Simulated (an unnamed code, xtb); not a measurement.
**CH5InO3: which of two structures lies lower**

Structure X is a singlet given by its coordinates and structure Y is a singlet given by its coordinates. Both are isolated molecules in the gas phase, relaxed with PBE0-D4/def2-SVP.

X (Å):

```xyz
10

C     0.5080   -1.7623   -0.4656
In   -0.1827    0.9342    0.6188
O     0.5644   -0.9106    0.6375
O    -0.2613    1.9625    2.3109
O    -0.8117    1.7991   -1.0687
H     1.2971   -2.5296   -0.3685
H     0.6757   -1.2586   -1.4402
H    -0.4581   -2.3003   -0.5402
H    -0.6206    2.8437    2.1507
H    -0.7110    1.2219   -1.8346
```

Close contacts (Å): C1–O3 1.39, In2–O3 1.99, In2–O4 1.98, In2–O5 2.00, C1–H6 1.10, C1–H7 1.11, C1–H8 1.11, In2–H9 2.49, O4–H9 0.97, O5–H10 0.96.

Y (Å):

```xyz
10

C    -0.1336   -1.2439   -2.3003
In    1.4518   -1.1904    0.7242
O    -0.6501   -1.1608    0.5227
O    -1.0201   -0.3225   -1.8571
O     1.1971   -1.0084   -1.7940
H    -1.2221   -1.2928    1.2853
H    -0.3552   -2.2724   -1.9627
H    -0.0924   -1.2202   -3.4036
H    -1.1172   -0.5280   -0.8822
H     1.4677   -0.1332   -2.1045
```

Close contacts (Å): C1–O4 1.35, C1–O5 1.44, In2–O3 2.11, In2–O5 2.54, C1–H7 1.10, C1–H8 1.10, O3–H6 0.96, O4–H9 1.00, O5–H10 0.97.

Problem. Estimate which is lower in electronic energy at CCSD(T)/def2-SVP + ΔMP2/def2-TZVPP, and by roughly how much.

Solution. The CCSD(T)/def2-SVP + ΔMP2/def2-TZVPP calculation puts structure Y lower, by 19.9 kcal/mol.

The same difference at several levels:

```csv
level,geometry,E(Y) − E(X) (kcal/mol),departure from the last row (kcal/mol),"job, with rough time for the two"
PBE0-D4/def2-SVP,PBE0-D4/def2-SVP,−30.5,−10.5,"optimisation, 89 s"
HF/def2-SVP,PBE0-D4/def2-SVP,−24.5,−4.6,part of the CCSD(T) run
MP2/def2-SVP,PBE0-D4/def2-SVP,−16.7,+3.2,part of the CCSD(T) run
CCSD(T)/def2-SVP,PBE0-D4/def2-SVP,−22.0,−2.1,single point
CCSD(T)/def2-SVP + ΔMP2/def2-TZVPP,PBE0-D4/def2-SVP,−19.9,,"single point, 38 s"
```

None of the levels shown reverses the order. The largest departure from CCSD(T)/def2-SVP + ΔMP2/def2-TZVPP is that of PBE0-D4/def2-SVP, 10.5 kcal/mol. Levels run at GFN2-xTB geometries aren't shown. The last row adds to CCSD(T) the change of the MP2 difference between the two basis sets, here +2.1 kcal/mol.

With harmonic frequencies from PBE0-D4/def2-SVP (ideal gas, rigid rotor, one conformer each, 298.15 K, 1 atm): on the last row, ΔE + ΔZPE = −16.8 kcal/mol. A mode under 50 cm⁻¹ makes harmonic enthalpies and free energies unreliable, so none is given.

The correlated steps freeze 8 core orbitals; the filled d shell of In is correlated, in a basis made for valence electrons. Atoms past krypton carry core potentials in the def2 sets and no spin–orbit term is included. Programs: unnamed code; the last row on 2 threads of Arm Neoverse V2 on a shared host.

Timing: 12 timed runs behind this (inputs of 10 atoms), on 2 threads of Arm Neoverse V2. The machines were shared, so the times are rough. The unnamed code was a development build.
